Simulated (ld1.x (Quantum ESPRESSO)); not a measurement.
**Pseudopotential generation for Pb (Z = 82): PAW, PBE, scalar-relativistic.**

| Property | Result |
| --- | --- |
| Element | lead |
| Generator | ld1.x (Quantum ESPRESSO) 7.5 |
| Type | PAW |
| Functional | PBE |
| Relativity | scalar-relativistic |
| Frozen core | [Xe] 4f14 5d10 |
| Valence charge | 4 |
| Reference configuration | 6s2 6p0 (charge +2) |
| Partial waves | 6s (bound): rcut 1.65, rcutus 2.20 bohr; 6s channel at -1.4 Ry: rcut 1.65, rcutus 2.20 bohr; 6p (bound, empty): rcut 2.00, rcutus 2.65 bohr; 6p channel at 2.2 Ry: rcut 2.00, rcutus 2.65 bohr |
| Local potential | all-electron potential smoothed inside 2.20 bohr (lloc = -1) |
| Core correction | Bessel-smoothed model core, default radius (core density twice the valence density) |
| Augmentation charge | PSQ, inside the norm-conserving radii |

Is a potential produced?

No. ld1.x (Quantum ESPRESSO) 7.5 stopped with "new_paw_hamiltonian: negative rho": the spherical valence density built from the smooth waves and the augmentation charge turned negative at some radius.

Timing: the run behind this lasted 0.18 s of wall time on one thread (processor not recorded).
